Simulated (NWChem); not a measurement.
# B2H6; SMILES of its parts B.B

```xyz
8

B      0.0000     0.8812     0.0000
B      0.0000    -0.8812     0.0000
H      0.0000     0.0000     0.9937
H      1.0513     1.4670     0.0000
H     -1.0513     1.4670     0.0000
H      0.0000     0.0000    -0.9937
H      1.0513    -1.4670     0.0000
H     -1.0513    -1.4670     0.0000
```
Atoms are numbered in this order, from 1.

All runs: NWChem. Medium grid unless said otherwise, to which SCAN and Minnesota functionals are sensitive. Structure relaxed at the PBE0/def2-SVP level. Hybrids' shares of exact exchange are those that their runs print; pure functionals count as 0. The functionals differ in more than this share.

```
row              share of exact exchange  highest occupied level (eV)
---------------  -----------------------  ---------------------------
PBE/def2-SVP                        0.00                        -7.70
N12/def2-SVP                        0.00                        -7.58
TPSSh/def2-SVP                      0.10                        -8.57
B3LYP/def2-SVP                      0.20                     withheld
MN15/def2-SVP                       0.44                        -9.79
M06-2X/def2-SVP                     0.54                       -10.45
```

Problem. Fit a straight line of the last column on the one before it, predict the withheld value, and compare with the run.

Solution. 
1. Means of the 5 shown rows: x = 0.216, y = -8.818. Slope Σ(x − x̄)(y − ȳ)/Σ(x − x̄)² = -1.284/0.2619 = -4.903; intercept -7.759.
2. The shown rows scatter about the line by 0.177 (root mean square); the largest residual is -0.32, at TPSSh/def2-SVP.
3. At x = 0.20 (B3LYP/def2-SVP; inside the shown range) the line gives -8.74.
4. The run gives -8.94, -0.20 from the line, 1.1 times the scatter.
